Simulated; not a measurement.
Ionisation of the rutherfordium ion Rf3+, [Rn] 5f14 7s1, to [Rn] 5f14 as the strength of local exchange is varied. Method: scalar-relativistic Kohn-Sham, Slater X-alpha exchange (alpha = 2/3 is LDA exchange), no correlation, spin-polarised, spherical densities, point nucleus; open shells are filled with parallel spins first (spin-orbit coupling, left out, can overturn this in heavy ions); computed with a radial shooting solver on a logarithmic mesh with Libxc functionals.

alpha,E(Rf3+) (hartree),exchange (hartree),IE (eV),-e of the level emptied (eV),<r> of it (bohr)
0.664,-38491.1771,-560.8155,31.655,27.965 (7s),2.708
0.667,-38493.7385,-563.3883,31.685,27.996 (7s),2.707
0.671,-38497.1541,-566.8193,31.725,28.038 (7s),2.705
0.952,-38737.8881,-809.4001,34.559,31.064 (7s),2.593
1.027,-38802.4041,-874.6636,35.334,31.895 (7s),2.565

NIST Atomic Spectra Database: 31.87 eV (theoretical). The Delta-SCF value meets it near alpha = 0.69.

Timing: 10 timed runs behind this took 0.47 to 0.52 s of wall time each (median 0.49 s), on one thread (processor not recorded).
